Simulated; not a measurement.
Reaction (formal exchange of groups at a Ge–F bond): `[F][GeH]1[CH2][O]1` + `[SiH3]Cl` → `Cl[SiH2][GeH]1[CH2][O]1` + H–F

Program: an electronic-structure code. Geometries: PBE0-D4/def2-TZVP. ΔE: electronic, gas phase. CBS: MP2 limit from def2 TZ/QZ plus the TZ coupled-cluster correction, frozen cores. This one scheme is used for every species. Functionals use def2-TZVPP. B3LYP here is the variant with VWN-RPA as its local correlation; programs differ in this. For Ge outer-core shells are correlated without core-valence functions, which leaves a few kJ/mol of doubt a bond. Scalar relativity is left out up to krypton. Each species was taken in one conformer, which may not be the lowest.

```json
{"level": "B3LYP-D4", "ΔE (kJ/mol)": "30.4"}
{"level": "B2PLYP", "ΔE (kJ/mol)": "39.6"}
{"level": "PBE0", "ΔE (kJ/mol)": "25.0"}
{"level": "HF/def2-TZVPP", "ΔE (kJ/mol)": "67.5"}
{"level": "CCSD/def2-TZVPP", "ΔE (kJ/mol)": "35.4"}
{"level": "CCSD(T)/def2-TZVPP", "ΔE (kJ/mol)": "30.6"}
{"level": "HF/def2-QZVPP", "ΔE (kJ/mol)": "70.6"}
{"level": "MP2/CBS(def2)", "ΔE (kJ/mol)": "21.3"}
```

Task: What does CCSD(T)/CBS give? (Estimate.)

Result: The calculation gave: +23.4 kJ/mol. The listed levels differ from it by 7.0, 16.2, 1.6, 44.1, 12.0, 7.2, 47.2, -2.1 kJ/mol.

Largest T1 diagnostic among the species: 0.014.

The D4 term adds −11.6 kJ/mol with B3LYP and −6.7 kJ/mol with PBE0; it sums over pairs of atoms, weighted by their polarisabilities, and B3LYP, whose exchange is more repulsive, gets the larger term. In def2-TZVPP, CCSD(T) changes the Hartree–Fock value by −36.9 kJ/mol (the triples alone add −4.9 kJ/mol) and MP2 changes it by −39.1 kJ/mol.

CCSD(T)/CBS has its own doubt, a few kJ/mol and more with outer-core shells, so smaller differences from it don't rank the levels.

Wall-clock times of runs on species here (2 to 10 atoms): PBE0-D4/def2-TZVPP single point (4 runs), 0.15 to 3.7 s each on 2 to 4 threads; CCSD(T)/def2-QZVPP single point (2 runs), 0.75 to 24 s each on 2 threads; PBE0-D4/def2-TZVP relaxation (4 runs), 0.76 to 65 s each on 2 to 4 threads; CCSD(T)/def2-TZVPP single point (4 runs), 0.25 s to 3.8 min each on 2 to 4 threads. They ran on Arm Neoverse V1 or Arm Neoverse V2 (where recorded). Some hosts were shared with other jobs. The program was a development build.
